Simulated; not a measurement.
Reactions of CH₄FISi (`FC[SiH2]I`).

Isolated molecules relaxed with PBE0-D4/def2-TZVP; ΔE leaves out vibrations. CCSD(T)/CBS adds triple-zeta CCSD(T) − MP2 to the extrapolated MP2 energy (def2 sets, frozen cores). This one scheme is used for every species. Functionals use def2-TZVPP. def2 core potentials past Kr. For I outer-core shells are correlated without core-valence functions, which leaves a few kJ/mol of doubt a bond. Each species was taken in one conformer, which may not be the lowest. Close contacts that the SMILES don't draw, and that count in the energies: Al···F 2.02 Å in `FC[SiH2][AlH][Cl]`.

```
                                             reaction  CCSD(T)/CBS(def2) (kJ/mol)
                   `FC[SiH2]I` + H₂ → `FC[SiH3]` + HI                           ?
                `FC[SiH2]I` + H₂O → `O[SiH2]I` + `CF`                        -113
`FC[SiH2]I` + `[AlH2][Cl]` → `FC[SiH2][AlH][Cl]` + HI                          56
      `FC[SiH2]I` + `C1=NC1` → `I[SiH2]C1=NC1` + `CF`                         -38
               `FC[SiH2]I` + `CI` → `FC[SiH2]CI` + HI                           ?
             `FC[SiH2]I` + CH₃SH → `CSCF` + `[SiH3]I`                          11
                `FC[SiH2]I` + H–F → `FCF` + `[SiH3]I`                          35
```

Fill in the missing values. (Estimate.)

The program gave: `FC[SiH2]I` + H₂ → `FC[SiH3]` + HI: +69.6 kJ/mol; `FC[SiH2]I` + `CI` → `FC[SiH2]CI` + HI: +83.8 kJ/mol.

Largest T1 diagnostic: 0.012, for `FC[SiH2][AlH][Cl]`.

Wall times of runs on species here (2 to 11 atoms): PBE0-D4/def2-TZVPP single point (18 runs), 0.05 to 14 s each; PBE0-D4/def2-TZVP vibrational analysis (14 runs), 0.15 s to 2.3 min each. They ran on 2 to 4 threads of various AMD EPYC, Arm Neoverse and Intel Xeon processors (where recorded). Some hosts were shared, and the program was a development build.
